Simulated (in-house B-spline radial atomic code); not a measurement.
The numbers below are computed, except where a source is named.
# Fr at several levels of theory

Ground configuration [Rn] 7s1. All numbers come from a B-spline radial code for spherical atoms, all electrons, at the radial basis limit. Mean-field, RPA, GW and linear-response runs are scalar-relativistic (one-electron X2C), no spin-orbit coupling, without Breit or QED terms, open shells spin-polarised at highest spin; the many-body runs on Dirac-Hartree-Fock orbitals are four-component, and their energies hold both.

Without the two-electron picture change, the correlation of inner shells comes somewhat too large for so heavy an element.

RPA overbinds a lone outer s electron by self-correlation, and G0W0 tends to as well.

**Ionisation energy.** The reference is 4.073 eV (NIST, measured).

| method | value (eV) | minus reference (eV) |
| --- | --- | --- |
| minus the highest LDA VWN5 level | 2.48 | -1.59 |
| LDA VWN5, difference of total energies | 4.28 | +0.20 |
| minus the highest PBE level | 2.34 | -1.73 |
| PBE, difference of total energies | 4.13 | +0.06 |
| exact exchange + RPA on PBE | 4.44 | +0.37 |
| exact exchange + RPA + SOSEX on PBE | 4.01 | -0.06 |
| minus the highest r2SCAN level | 2.42 | -1.65 |
| r2SCAN, difference of total energies | 3.93 | -0.14 |
| minus the highest PBE0 level | 2.75 | -1.32 |
| PBE0, difference of total energies | 4.04 | -0.03 |
| G0W0 on PBE0 | 4.27 | +0.19 |
| minus the highest B3LYP (VWN-RPA) level | 2.69 | -1.38 |
| B3LYP (VWN-RPA), difference of total energies | 4.16 | +0.09 |
| minus the highest CAM-B3LYP level | 3.41 | -0.67 |
| minus the highest LC-wPBE level | 3.99 | -0.08 |
| minus the highest Hartree-Fock level | 3.61 | -0.47 |
| Hartree-Fock, difference of total energies | 3.58 | -0.50 |
| G0W0 on Hartree-Fock | 4.20 | +0.13 |
| MP2, difference of total energies | 4.08 | +0.01 |
| Brueckner orbital with screened correlation (7s1/2) | 4.10 | +0.03 |

(1) Which methods come closest, and which lies farthest off?

Run times on one thread of shared hosts: mean field, RPA, SOSEX and G0W0 on PBE, for the atom and its ion, 16 s (Intel Xeon Platinum 8488C); Brueckner orbitals with all properties, 440 s (Arm Neoverse V1).

## Answers

(1) Closest: MP2, difference of total energies (+0.01 eV) and Brueckner orbital with screened correlation (7s1/2) (+0.03 eV). Farthest: minus the highest PBE level (-1.73 eV). The PBE level misses by -1.7 eV while the PBE energy difference misses by +0.06 eV: the semilocal potential lacks the −1/r tail and the energy is convex in the electron number, but total energies at whole numbers are far better.
